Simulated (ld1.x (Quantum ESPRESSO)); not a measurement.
**Which change was made? (Ac, TM)**

- Element: actinium (Ac)
- Generator: ld1.x (Quantum ESPRESSO) 7.5
- Type: norm-conserving Troullier–Martins (Kleinman–Bylander form)
- Functional: PBE
- Relativity: fully relativistic
- Frozen core: [Xe] 4f14 5d10
- Valence charge: 11
- Reference configuration: 5f0 6s2 6p6 6d1 7s0 7p0 (charge +2)
- Partial waves: 6p (bound): rc 2.20 bohr; 6d (bound): rc 2.85 bohr; 5f (bound, empty): rc 1.95 bohr; 6s (bound): rc 2.80 bohr
- Local potential: the s channel
- Core correction: none

Open shells are filled in proportion to 2j + 1 (rel_dist='average').

Cutoffs, loose and tight: the cutoffs (Ry, on a coarse ladder) from which the occupation-weighted sum of valence levels, in a spherical-Bessel basis at the reference potential, stays within 10 and 1 mRy of its value at 400 Ry. They do not see the model core or the augmentation charge, which bear on the density cutoff. Test errors are all-electron minus pseudo excitation energies from the reference, over the configurations 5f0 6s2 6p6 6d1 7s2 7p0; 5f0 6s2 6p6 6d1 7s1 7p0; 5f0 6s2 6p6 6d0 7s0 7p0; 5f0 6s2 6p6 6d1 7s1 7p1; 5f0 6s1 6p6 6d1 7s2 7p0; 5f1 6s2 6p6 6d0 7s1 7p0; 5f0 6s2 6p6 6d2 7s0 7p0; variants that change the core or the reference have their own tests. The largest error is taken over the tests solved by every variant that gives reliable tests at all, those not shown here included: 5f0 6s2 6p6 6d0 7s0 7p0; 5f0 6s2 6p6 6d1 7s1 7p0; 5f0 6s2 6p6 6d2 7s0 7p0; 5f1 6s2 6p6 6d0 7s1 7p0.

The base gives: outcome: generated; bound ghosts: p1/2, s (extra level of the local part); largest test error (meV): -9700.

Problem. After one change the result is: outcome: failed: run_pseudo: Errors in PS-KS equation. Which change was it?
A. local potential the p channel
B. type PAW; waves now 6s (bound): rcut 2.45, rcutus 2.80 bohr; 7s (bound): rcut 2.45, rcutus 2.80 bohr; 6p (bound): rc 2.20 bohr; 7p (bound): rc 2.20 bohr; 6d (bound): rcut 2.50, rcutus 2.85 bohr; 6d channel at 0.05 Ry: rcut 2.50, rcutus 2.85 bohr; 5f (bound): rcut 1.70, rcutus 1.95 bohr; 5f channel at -0.35 Ry: rcut 1.70, rcutus 1.95 bohr; local potential all-electron potential smoothed inside 1.65 bohr (lloc = -1); core correction a·sin(br)/r model core, default radius (ld1.x builds one for every PAW set, though the input has nlcc=.false.); augmentation PSQ, inside the norm-conserving radii
C. reference 6s2 6p6 6d2 7s1 7p0; wave 5f (bound): rc 1.95 bohr becomes 5f channel at 0.05 Ry: rc 1.95 bohr

Solution. C. The others give: local potential the p channel → outcome: generated, misses its reference levels by 4.86 eV; bound ghosts: not determined; largest test error (meV): +740 | type PAW; waves now 6s (bound): rcut 2.45, rcutus 2.80 bohr; 7s (bound): rcut 2.45, rcutus 2.80 bohr; 6p (bound): rc 2.20 bohr; 7p (bound): rc 2.20 bohr; 6d (bound): rcut 2.50, rcutus 2.85 bohr; 6d channel at 0.05 Ry: rcut 2.50, rcutus 2.85 bohr; 5f (bound): rcut 1.70, rcutus 1.95 bohr; 5f channel at -0.35 Ry: rcut 1.70, rcutus 1.95 bohr; local potential all-electron potential smoothed inside 1.65 bohr (lloc = -1); core correction a·sin(br)/r model core, default radius (ld1.x builds one for every PAW set, though the input has nlcc=.false.); augmentation PSQ, inside the norm-conserving radii → outcome: failed: invmat: error in DGETRF.

Run times: 4 timed runs behind this (2 unconverged or failed) lasted 0.22 to 6.7 s of wall time each, on one thread (processor not recorded).
